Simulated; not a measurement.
Reaction (substitution at a C–O bond): `O=COCI` + HBr → `BrCI` + `O=CO`

Program: an electronic-structure code. Geometries: PBE0-D4/def2-TZVP. ΔE: electronic, gas phase. CBS: MP2 limit from def2 TZ/QZ plus the TZ coupled-cluster correction, frozen cores. This one scheme is used for every species. DFT in def2-TZVPP. B3LYP here is the variant with VWN-RPA as its local correlation; programs differ in this. HSE06 is defined as in plane-wave codes. Elements past krypton have def2 core potentials. For Br, I outer-core shells are correlated without core-valence functions, which leaves a few kJ/mol of doubt a bond. Scalar relativity is left out up to krypton. One conformer a species, not always the lowest.

`O=COCI`:

Cartesian coordinates in Å:
```
O 0.486 0.676 -1.611
C -0.567 0.658 -1.055
O -0.782 0.221 0.200
C 0.335 -0.265 0.889
I 0.679 -2.355 0.516
H -1.521 0.999 -1.477
H 1.246 0.245 0.590
H 0.125 -0.180 1.949
```

HBr:

Cartesian coordinates in Å:
```
Br -0.089 -0.694 0.122
H 0.089 0.694 -0.122
```

`BrCI`:

```xyz
5

Br   -0.565   -1.699   -0.485
C    -0.163    0.113    0.004
I     1.895    0.486    0.385
H    -0.706    0.344    0.913
H    -0.461    0.756   -0.817
```

`O=CO`:

```xyz
5

O     0.173    0.090   -1.321
C     0.209    0.328   -0.152
O    -0.330   -0.432    0.804
H     0.689    1.208    0.300
H    -0.741   -1.194    0.369
```

| level | ΔE (kJ/mol) | difference from CCSD(T)/CBS |
| --- | --- | --- |
| LDA (SPW92) | -7.5 | 10.3 |
| PBE-D4 | -17.3 | 0.5 |
| BLYP-D4 | -13.5 | 4.3 |
| r2SCAN-D4 | -12.6 | 5.2 |
| B97M-V | -12.7 | 5.1 |
| PBE0-D4 | -17.0 | 0.8 |
| B3LYP-D4 | -13.5 | 4.3 |
| r2SCANh-D4 | -13.2 | 4.6 |
| r2SCAN0-D4 | -14.1 | 3.7 |
| HSE06-D4 | -17.4 | 0.4 |
| ωB97X-V | -13.7 | 4.1 |
| ωB97M-V | -15.6 | 2.2 |
| B2PLYP | -17.3 | 0.5 |
| PBE-QIDH | -18.8 | -1.0 |
| PBE | -19.3 | -1.5 |
| revPBE | -23.3 | -5.5 |
| r2SCAN | -13.5 | 4.3 |
| PBE0 | -18.8 | -1.0 |
| B3LYP | -16.3 | 1.5 |
| r2SCANh | -14.1 | 3.7 |
| r2SCAN0 | -15.0 | 2.8 |
| HSE06 | -19.1 | -1.3 |
| BHLYP | -14.2 | 3.6 |
| CAM-B3LYP | -11.6 | 6.2 |
| RPA@PBE/def2-TZVPP | -12.0 | 5.8 |
| HF/def2-SVP | 0.4 | 18.2 |
| MP2/def2-SVP | -4.0 | 13.8 |
| CCSD/def2-SVP | 2.7 | 20.5 |
| CCSD(T)/def2-SVP | 3.7 | 21.5 |
| HF/def2-TZVPP | -13.5 | 4.3 |
| MP2/def2-TZVPP | -21.4 | -3.6 |
| SCS-MP2/def2-TZVPP | -19.8 | -2.0 |
| CCSD/def2-TZVPP | -14.8 | 3.0 |
| CCSD(T)/def2-TZVPP | -14.2 | 3.6 |
| HF/def2-QZVPP | -13.3 | 4.5 |
| MP2/def2-QZVPP | -23.4 | -5.6 |
| SCS-MP2/def2-QZVPP | -21.7 | -3.9 |
| HF/CBS(def2) | -13.3 | 4.5 |
| MP2/CBS(def2) | -25.0 | -7.2 |
| CCSD/CBS(def2) | -18.5 | -0.7 |
| CCSD(T)/CBS | -17.8 | 0 |

Largest T1 diagnostic among the species: 0.016.

Leaving LDA and LC-ωPBE aside and taking each functional with its dispersion term where it has one, the values, not all of them listed here, spread over 9.1 kJ/mol, from PBE-QIDH to CAM-B3LYP-D4. LDA lies +11.8 kJ/mol from PBE without D4. At CCSD(T), def2-SVP lies +21.5 kJ/mol from the extrapolated value and def2-TZVPP +3.6 kJ/mol. From BLYP to BHLYP (50 % exact exchange), in def2-TZVPP and without D4, ΔE moves by +3.4 kJ/mol.

CCSD(T)/CBS has its own doubt, a few kJ/mol and more with outer-core shells, so smaller differences from it don't rank the levels.

Wall-clock times of runs on species here (2 to 8 atoms): BLYP-D4/def2-TZVPP single point (4 runs), 0.44 to 2 s each on 2 to 4 threads; PBE0-D4/def2-TZVPP single point (4 runs), 0.5 to 2.9 s each on 2 to 4 threads; B3LYP-D4/def2-TZVPP single point (4 runs), 0.55 to 4.4 s each on 2 to 4 threads; wB97X-V/def2-TZVPP single point (4 runs), 1.1 to 7 s each on 2 to 4 threads; PBE0-D4/def2-TZVP relaxation (4 runs), 2.5 to 45 s each on 2 to 4 threads; CCSD(T)/def2-QZVPP single point (2 runs), 6.5 s to 8 min each on 2 threads. They ran on AMD EPYC or AMD EPYC 7R13 (where recorded). Some hosts were shared, so the times are rough. The program was a development build.
